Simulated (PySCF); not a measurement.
oxalic acid (C2H2O4), SMILES C(=O)(C(=O)O)O.

Geometry: ωB97X-D3(BJ)/def2-SVP. The values are those of a single conformer.

Two levels are set side by side: PBE/def2-TZVP (PySCF) and r2SCAN/def2-TZVP (PySCF). Same geometry, gas phase. Differences are taken from unrounded values.

| quantity | r2SCAN | PBE | PBE minus r2SCAN |
|---|---|---|---|
| orbital gap (eV) | 3.98 | 3.52 | -0.46 |
| highest occupied level (eV) | -6.91 | -6.55 | 0.36 |
| lowest empty level (eV) | -2.93 | -3.03 | -0.10 |
| mean polarisability (bohr³) | 36.4 | 37.6 | 1.2 |

Rough cost on one machine, each run with all the roots and properties that it gave: r2SCAN against PBE about 3 times.
